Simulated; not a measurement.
Program: an electronic-structure code.

input.yaml

```yaml
crystal:
  periodic: [false, false, false]
  atoms:
    - { symbol: Zn, position_ang: [-1.171053, -0.738584, -1.186447] }
    - { symbol: Br, position_ang: [-0.877198, -2.911074, -0.745099] }
    - { symbol: Cl, position_ang: [-1.677931, 1.201167, -1.836801] }
    - { symbol: H, position_ang: [0.606615, -0.604301, 0.692597] }
    - { symbol: C, position_ang: [0.739527, 0.488471, 0.74774] }
    - { symbol: H, position_ang: [-0.21568, 0.991683, 0.95225] }
    - { symbol: H, position_ang: [1.155565, 0.875316, -0.19255] }
    - { symbol: H, position_ang: [1.440255, 0.697323, 1.568209] }
basis:
  gaussian: { orbitals: def2-SVP }
hamiltonian:
  xc: pbe0
  dispersion: d4
neb:
  order_check: false
  images: 7
  f_tol: 0.03
  max_iterations: 8
  final_atoms:
    - { symbol: Zn, position_ang: [-0.50705427, 0.51551954, -0.87305219] }
    - { symbol: Br, position_ang: [-0.89247089, -2.4377822, -0.42106053] }
    - { symbol: Cl, position_ang: [-1.80076062, 0.15810409, -2.53419605] }
    - { symbol: H, position_ang: [-0.17308861, -2.90001513, 0.72132326] }
    - { symbol: C, position_ang: [0.66523891, 1.08250332, 0.55800798] }
    - { symbol: H, position_ang: [0.19086583, 0.9123968, 1.53764313] }
    - { symbol: H, position_ang: [0.90765446, 2.15353087, 0.47723269] }
    - { symbol: H, position_ang: [1.60971519, 0.5157437, 0.53400071] }
  initial_path: idpp
  relax_end_points: true
```

Launched with:

```bash
$ dft run input.yaml --threads 2 --pin off --max-ram 3072MiB --backend cpu --events-out ev --progress --plain --runs-dir out
```

Task: What happens when this is run?

Result: The program refused the input.

```
Error: invalid value for `basis.gaussian`: such a run doesn't read neb.relax_end_points; remove what it names
```

Run time: the PBE0-D4/def2-SVP path search behind this (8 atoms in its input) lasted 0.03 s of wall time on 2 threads of Arm Neoverse N1. The host was shared, and the program was a development build.
